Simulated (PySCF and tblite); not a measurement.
Values are calculated unless marked as measured or tabulated.
Stationary points of methylhydroquinone at GFN2-xTB, in Å:

Structure A

```
 1 C     2.251   -0.423   -0.483
 2 C     0.807   -0.194   -0.166
 3 C    -0.179   -1.085   -0.548
 4 C    -1.516   -0.858   -0.242
 5 O    -2.474   -1.796   -0.589
 6 C    -1.876    0.282    0.458
 7 C    -0.901    1.183    0.847
 8 C     0.432    0.955    0.540
 9 O     1.415    1.828    0.908
10 H     2.832   -0.460    0.437
11 H     2.638    0.405   -1.076
12 H     2.387   -1.351   -1.031
13 H     0.087   -1.982   -1.088
14 H    -2.836   -1.596   -1.458
15 H    -2.913    0.456    0.702
16 H    -1.179    2.073    1.396
17 H     1.025    2.564    1.394
```

Structure B

```
 1 C     2.188   -0.432   -0.523
 2 C     0.754   -0.163   -0.190
 3 C    -0.267   -0.995   -0.616
 4 C    -1.594   -0.733   -0.300
 5 O    -2.610   -1.545   -0.714
 6 C    -1.909    0.387    0.458
 7 C    -0.898    1.226    0.889
 8 C     0.426    0.962    0.573
 9 O     1.444    1.777    0.986
10 H     2.773   -0.511    0.391
11 H     2.597    0.397   -1.099
12 H     2.291   -1.350   -1.095
13 H    -0.022   -1.869   -1.206
14 H    -2.248   -2.276   -1.228
15 H    -2.939    0.586    0.700
16 H    -1.143    2.098    1.480
17 H     1.078    2.506    1.500
```

Structure C

```
 1 C     2.300   -0.414   -0.443
 2 C     0.842   -0.195   -0.189
 3 C    -0.119   -1.078   -0.641
 4 C    -1.472   -0.860   -0.397
 5 O    -2.368   -1.774   -0.873
 6 C    -1.866    0.263    0.313
 7 C    -0.912    1.156    0.772
 8 C     0.433    0.937    0.528
 9 O     1.398    1.801    0.969
10 H     2.837   -0.472    0.502
11 H     2.711    0.429   -0.996
12 H     2.463   -1.328   -1.006
13 H     0.166   -1.958   -1.195
14 H    -3.262   -1.503   -0.635
15 H    -2.914    0.445    0.510
16 H    -1.222    2.033    1.327
17 H     0.981    2.529    1.443
```

The path came from a restrained scan, a climbing-image band and a saddle search at GFN2-xTB; energies are revPBE/pcSseg-1 + D3(BJ), IEF-PCM benzene//GFN2-xTB, thermal terms GFN2-xTB.

Which structure is a saddle point, and along which motion?

A: one imaginary mode (396i cm⁻¹ at GFN2-xTB, mostly on H14), along the rotation about the C4–O5 bond (torsion C3–C4–O5–H from -180° to 0°, rising).

Give their symmetry and energies above the lowest.

A C1, 3.5 kcal/mol; B Cs, 0.0 kcal/mol; C Cs, 0.1 kcal/mol.

Timing: the calculation behind this (17 atoms in its input) took 2.1 min on one thread of Arm Neoverse N1, with a peak memory of 0.77 GiB. The host was shared with other jobs, which can slow a run.
